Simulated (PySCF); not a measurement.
This PySCF input asks for the NMR shieldings of `[H]/N=C(CC)\[C](=C/F)[GeH2][CH3]`, C₆H₁₂FGeN; the geometry comes from GFN2-xTB.

```python
import basis_set_exchange as bse
import numpy as np
from pyscf import gto, dft
from pyscf.prop import nmr

atoms = """
C    -1.439542    1.453390   -0.745456
C    -1.677413    0.437933    0.369074
C    -1.232981   -0.930155   -0.056079
N    -2.093083   -1.844847   -0.155157
C     0.218711   -1.085029   -0.287879
C     0.710421   -1.626077   -1.392465
F    -0.054203   -2.016471   -2.428380
Ge    1.485450   -0.506154    1.100128
C     2.040192    1.372580    0.878430
H    -1.756370    2.444558   -0.429341
H    -0.384384    1.492842   -1.013194
H    -2.005237    1.173830   -1.631156
H    -2.736823    0.391524    0.619184
H    -1.113656    0.727372    1.263527
H    -1.737286   -2.749931   -0.455965
H     1.761282   -1.787629   -1.596126
H     2.687426   -1.408186    1.008175
H     0.851557   -0.729463    2.445501
H     1.202382    2.054933    0.992090
H     2.474635    1.523244   -0.106857
H     2.790004    1.628678    1.621473
"""
names = dict.fromkeys(["C", "N", "F", "Ge", "H"], "pcSseg-1")
basis = {el: gto.basis.parse(bse.get_basis(n, elements=[el], fmt="nwchem")) for el, n in names.items()}
mol = gto.M(atom=atoms, basis=basis, charge=0, verbose=0)
mf = dft.RKS(mol, xc="PBE0")
mf.grids.level = 2
mf.grids.alignment = dft.numint.BLKSIZE   # the property module wants whole blocks of grid points
mf.conv_tol = 1e-9
mf.kernel()

calc = nmr.RKS(mf)   # GIAO
C = mf.mo_coeff
Co = C[:, mf.mo_occ > 0]
resp = mf.gen_response(singlet=True, hermi=2)
def vind(x):   # induced exchange potential for any number of trial vectors
    d = np.einsum("pi,xij,qj->xpq", C, 2 * x.reshape(-1, C.shape[1], Co.shape[1]), Co, optimize=True)
    return np.einsum("xpq,pi,qj->xij", resp(d - d.transpose(0, 2, 1)), C, Co, optimize=True).ravel()
mo1, _ = nmr.rhf.solve_mo1(calc, with_cphf=vind)
sigma = calc.kernel(mo1)
for i, s in enumerate(sigma):   # ppm
    w = np.linalg.eigvalsh((s + s.T) / 2)
    print("%2d %-2s iso %8.1f  s11 %8.1f  s22 %8.1f  s33 %8.1f" % (i, mol.atom_pure_symbol(i), w.mean(), *w))
```

Problem. What are the results?

Solution. 
```
 0 C  iso    172.0  s11    165.9  s22    166.2  s33    183.9
 1 C  iso    147.9  s11    131.9  s22    140.1  s33    171.7
 2 C  iso      7.9  s11    -97.7  s22      2.4  s33    118.9
 3 N  iso    -90.0  s11   -387.7  s22    -79.6  s33    197.4
 4 C  iso     60.1  s11    -30.9  s22     69.9  s33    141.3
 5 C  iso     24.2  s11    -70.2  s22     66.8  s33     76.1
 6 F  iso    260.8  s11    128.1  s22    254.7  s33    399.7
 7 Ge iso   1474.3  s11   1387.4  s22   1480.0  s33   1555.6
 8 C  iso    189.1  s11    181.8  s22    189.6  s33    195.9
 9 H  iso     30.5  s11     26.9  s22     26.9  s33     37.7
10 H  iso     30.5  s11     26.2  s22     30.6  s33     34.7
11 H  iso     30.6  s11     26.8  s22     28.0  s33     37.0
12 H  iso     29.2  s11     25.4  s22     27.3  s33     34.8
13 H  iso     29.5  s11     25.7  s22     30.2  s33     32.6
14 H  iso     21.3  s11     12.1  s22     24.1  s33     27.7
15 H  iso     25.0  s11     20.7  s22     24.4  s33     29.9
16 H  iso     27.6  s11     20.7  s22     22.8  s33     39.4
17 H  iso     27.5  s11     21.3  s22     22.7  s33     38.5
18 H  iso     31.0  s11     25.5  s22     29.7  s33     37.9
19 H  iso     31.3  s11     26.9  s22     28.4  s33     38.5
20 H  iso     31.3  s11     25.9  s22     27.6  s33     40.5
```

These numbers come from an equivalent density-fitted implementation of the same equations, which agrees with the script to about 0.01 ppm for H and up to a few tenths of a ppm for heavy atoms, so last digits may differ.

Relativistic effects, spin–orbit coupling among them, are left out; they matter for Ge and for the light atoms bonded to it.

Size and cost of the density-fitted run: 237 basis functions, 110 s wall time on 1 thread of an Arm Neoverse N1, shared host; peak memory 1.1 GiB.
